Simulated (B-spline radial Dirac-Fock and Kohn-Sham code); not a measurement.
Binding energies of Th⁸¹⁺

System: thorium as Th⁸¹⁺ in the configuration [He] 2s2 2p5; nuclear rms radius 5.7848 fm (A = 232).

Model: Dirac-Fock ΔSCF + Breit + QED. Program: a radial finite-basis atomic code. Correlation energy is missing from these numbers. Energies are counted from the vacuum level.

All terms are in eV, carry their sign (relaxation lowers the binding energy) and add up to the binding energy; ⟨r⟩ is the mean radius of the orbital in the initial state.

```csv
subshell,−ε (Koopmans),relaxation,Gaunt,retardation,self-energy,vacuum polarisation,binding energy,⟨r⟩ (bohr)
K,119275.8,-24.07,-442.86,33.79,-314.76,76.00,118603.9,0.014
L1,28726.6,-2.66,-52.06,3.39,-53.23,12.27,28634.3,0.057
"L2,3",25746.3,-3.21,-65.91,11.96,-5.72,0.37,25683.7,0.056
```

For the deepest level, K (1s), the Breit terms make up -0.345 % of the binding energy, QED -0.201 % and orbital relaxation -0.020 %.

Going to the tabulated ground configuration of the next ion removes an electron from L2,3 (2p), computed at 25683.7 eV. NIST lists 24480 ± 160 eV as the ionisation energy of this species (theoretical), -1203.74 eV from the computed value. Where a p, d or f shell is open in either ion the computed value averages over both j values and all terms, while the table refers to the lowest levels; that difference holds spin-orbit splitting (largest in heavy or highly charged ions), term energies where several electrons share open shells, and correlation, and it can reach 10 % or more.
